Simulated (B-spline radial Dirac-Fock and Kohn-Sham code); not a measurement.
# Ac⁴⁺: non-radiative channels of the 1s vacancy

System: Ac⁴⁺ in the configuration 1s2 2s2 2p6 3s2 3p6 3d10 4s2 4p6 4d10 4f14 5s2 5p6 5d10 6s2 6p5.

Calculated with an atomic code on a B-spline grid, using one-electron (LDA, Dirac) transition rates at Dirac-Fock energies. Kinetic energies are configuration averages from the vacuum level; the two-hole energies are estimated from single-hole states. The rates lack the Breit term, which in heavy atoms raises K-L1L1 and K-L1L2.

```
transition  kinetic energy (eV)  width (meV)  share (%)
    K-L1L1              66703.4          185        9.5
    K-L1L2              67479.0          287       14.7
    K-L2L2              68154.9         21.0        1.1
    K-L1L3              70723.5          174        8.9
    K-L2L3              71432.5          385       19.8
    K-L3L3              74671.3          129        6.6
    K-L1M1              81729.6         75.5        3.9
    K-L1M2              82059.3         66.7        3.4
    K-L2M1              82488.6         47.2        2.4
    K-L1M3              82815.0         42.2        2.2
    K-L2M3              83578.4         78.9        4.1
    K-L1N1              85524.7         19.8        1.0
    K-L1N2              85676.7         17.4        0.9
    K-L3M1              85705.2         27.6        1.4
    K-L1N3              85873.4         10.9        0.6
    K-L3M2              86039.5         68.8        3.5
    K-L2N1              86292.4         11.7        0.6
    K-L2N3              86642.1         19.7        1.0
    K-L3M3              86799.1         53.5        2.7
    K-L3M4              87330.1         13.0        0.7
    K-L3N2              89658.3         17.0        0.9
    K-L3N3              89855.8         13.4        0.7
    K-M1M2              96954.7         11.1        0.6
    K-M2M3              98035.0         14.4        0.7
```

The listed channels hold 92 % of the non-radiative rate. Summed by principal shells, of 1.95 eV in all: KLL 60.6 %, KLM 26.2 %, KLN 6.7 %, KMM 2.7 %, KLO 1.5 %, KMN 1.4 %.
